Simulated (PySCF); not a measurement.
Mapped SMILES: `[H]/[N:1]=[CH:2]\[C@@H:3]1[SiH2:4][CH:5]=[CH:6][SiH2:7][C@@H:8]1[F:9]`. Hydrogens are named by the atom that carries them. Ha(Si4), Ha(Si7) are cis to C2 on the ring; Hb(Si4), Hb(Si7) are trans to C2 on the ring.

Gas phase, non-relativistic Hamiltonian, one conformer. GIAO PBE0/pcSseg-1 shieldings; structure optimised with GFN2-xTB; PySCF 2.14.

Shifts are taken against calculated references (same method and geometry level): TMS for ¹³C (σref 186.93).

Question: Do the ¹³C shifts follow the atomic charges (in e)? Tabulate both.

Answer: 
```csv
atoms,hybridisation,δ (ppm),σ para (ppm),Hirshfeld,IAO,Mulliken,ESP-fitted
C2,sp2,175.2,-240,+0.04,+0.04,+0.09,+0.43
C5,sp2,156.1,-230,-0.13,-0.40,-0.40,-0.34
C6,sp2,149.7,-222,-0.13,-0.40,-0.41,-0.24
C8,sp3,86.7,-148,-0.02,-0.09,-0.05,+0.04
C3,sp3,43.8,-114,-0.12,-0.42,-0.59,-0.34
```

Correlation coefficients of δ with charge over these carbons: Hirshfeld +0.29, IAO +0.30, Mulliken +0.45, ESP-fitted +0.41; with the paramagnetic shielding -1.00. With so few points, grouped by hybridisation, these coefficients are fragile. Charge is one influence among several: hybridisation and low-lying excitations act through the paramagnetic term.

Shifts are as computed. Against solution values, carbons near 30 ppm lie about +3 ppm off and those near 130 ppm about +5 ppm. Of 1309 compounds with measured shifts, 239 miss one by over three times the rms of a fit or turn the order of signals round; such compounds aren't used in these exercises.

Time and hardware: the PBE0/pcSseg-1 NMR shielding run behind this (19 atoms in its input) needed 60 s of wall time on one thread of Arm Neoverse V1, with a peak memory of 0.95 GiB. The host was shared with other jobs, which can slow a run.
